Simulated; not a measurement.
The iridium ion Ir2+, 75 electrons, occupied as [Xe] 4f14 5d7.

Calculated with a radial shooting solver on a logarithmic mesh with Libxc functionals: scalar-relativistic Kohn-Sham, PBE, spin-polarised, spherical densities, point nucleus; open shells are filled with parallel spins first (spin-orbit coupling, left out, can overturn this in heavy ions).

Energy parts (hartree):
total: -17826.6016
kinetic: 19824.4122
electron-nucleus: -44192.6946
Hartree: 6887.3386
exchange-correlation: -345.6578

Orbitals (lengths in bohr, moments of r in powers of bohr):
orbital  occ.  eigenvalue (hartree)      <r>       <r^4>
1s up       1             -2798.697  0.01743   4.804e-07
1s down     1             -2798.697  0.01743   4.804e-07
2s up       1             -490.1129  0.07360  0.00007117
2s down     1             -490.1060  0.07360  0.00007117
2p up       3             -425.8081  0.06624  0.00005701
2p down     3             -425.8025  0.06624  0.00005701
3s up       1             -115.1283   0.1904    0.002590
3s down     1             -115.1259   0.1904    0.002589
3p up       3             -96.32922   0.1913    0.002822
3p down     3             -96.32653   0.1913    0.002822
3d up       5             -75.65664   0.1733    0.002173
3d down     5             -75.65176   0.1733    0.002173
4s up       1             -25.07149   0.4233     0.05913
4s down     1             -25.06493   0.4233     0.05913
4p up       3             -18.90695   0.4505     0.07902
4p down     3             -18.90090   0.4505     0.07897
4d up       5             -11.34165   0.4784      0.1121
4d down     5             -11.33462   0.4783      0.1118
4f up       7              -2.93565   0.5361      0.2683
4f down     7              -2.92422   0.5343      0.2617
5s up       1              -4.27174   0.9801       1.696
5s down     1              -4.21979   0.9760       1.668
5p up       3              -2.68919    1.135       3.224
5p down     3              -2.62299    1.130       3.180
5d up       5              -0.92943    1.616       16.37
5d down     2              -0.85332    1.634       17.84

The highest occupied level is 5d down at -23.220 eV. Spin moment in Bohr magnetons: 3. For comparison, the ionisation energy in NIST's Atomic Spectra Database is 28 eV (theoretical). In exact Kohn-Sham theory the highest level is minus the ionisation energy, but local and semilocal functionals leave it too shallow, through self-interaction and a potential that decays too fast; potentials with the right tail come closer.

The run behind this took 0.32 s (wall time) on one thread (processor not recorded).
